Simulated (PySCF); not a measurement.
Species: C3HClF5 (doublet state).
Z-matrix (Å and degrees, GFN2-xTB geometry), rows numbered from 1:
```
F 
C   1  1.3267
F   2  1.3354  1  107.78
F   2  1.3318  1  107.84  3   115.82
C   2  1.5608  1  111.53  3  -121.60
F   5  1.3529  2  108.00  1    45.88
F   5  1.3762  2  106.06  1   -66.24
C   5  1.4771  2  114.28  1   168.30
Cl  8  1.6703  5  121.05  2    43.64
H   8  1.0749  5  118.67  2  -144.71
```

The hyperfine couplings belong to this conformer and change with its torsions.

The species is `FC(F)(F)C(F)(F)[CH]Cl` [radical].

Computed with UKS B3LYP, pcH-1 on C Cl F H, non-relativistic, mean-field spin-orbit, GIAO in PySCF. The structure is a single GFN2-xTB conformer in the gas phase; no vibrational or solvent corrections. The geometry wasn't refined by DFT: couplings that depend on bond lengths, twists or pyramidal angles can differ widely from those at the functional's own minimum. The SCF solution wasn't tested for stability.

(1) What is the g tensor, term by term?

(2) What are the electron Larmor frequencies g μB B/h along the three axes at 340 mT?

(3) At 9.436 GHz, how far is the centre of the isotropic spectrum from where a free electron (g = 2.002319) resonates?

(4) Average each term over the three axes. Which is largest in size?

(5) In a frozen sample, at which fields do the three g values resonate at 9.5, 34, 94 and 263 GHz (hyperfine left aside), and which band first spreads them over more than twice a line width of 0.3 mT?

Results:

(1) 
```tsv
Δg (ppt)	1	2	3
relativistic mass correction	-0.20	-0.20	-0.20
gauge correction	0.01	0.06	0.05
orbital Zeeman/spin–orbit	-0.42	6.20	7.82
total	-0.62	6.06	7.67
```

So g = 2.00170, 2.00837, 2.00999 and g_iso = 2.00669; the tensor is rhombic: the two nearest values differ by 19 % of g3 − g1. Axes: g3 points within 4° of the C5–C8 bond.

(2) 9.5255, 9.5573, 9.5650 GHz for g1, g2 and g3, a range of 39.4 MHz.

(3) B = hν/(g μB) with μB/h = 13.99624 MHz/mT gives 336.70 mT for the free electron and 335.97 mT at g_iso, 0.73 mT lower.

(4) The orbital-Zeeman/spin–orbit term 4.53, the mass correction -0.20 and the gauge correction 0.04 ppt, for a total of 4.37 ppt. The orbital-Zeeman/spin–orbit term is the largest in size. The mass correction is the same along every axis, so the anisotropy comes from the other two: their spans along these axes are 0.06 (gauge) and 8.24 ppt (orbital Zeeman/spin–orbit).

(5) 
| band | GHz | B(g3) mT | B(g2) mT | B(g1) mT | spread mT |
| --- | --- | --- | --- | --- | --- |
| X | 9.5 | 337.69 | 337.96 | 339.09 | 1.40 |
| Q | 34.0 | 1208.58 | 1209.55 | 1213.58 | 5.00 |
| W | 94.0 | 3341.36 | 3344.04 | 3355.19 | 13.83 |
| J | 263.0 | 9348.69 | 9356.20 | 9387.39 | 38.70 |

The spread grows in proportion to the frequency. X band is the first where it exceeds 0.6 mT.

The Mulliken spin populations are largest on C8 (+0.88) and Cl9 (+0.13). C8 is the only atom above +0.15. The angles at C8 add up to 359.5°, so it is planar; its axial dipolar tensor and the negative coupling of its proton fit spin in a p orbital normal to that plane.

The HOMO–LUMO gaps are 7.42 eV among the α and 5.97 eV among the β orbitals.

Time and hardware: the PySCF run behind this (10 atoms in its input) needed 86 s of wall time on one thread of Arm Neoverse V1, with a peak memory of 0.89 GiB. The host was shared with other jobs.
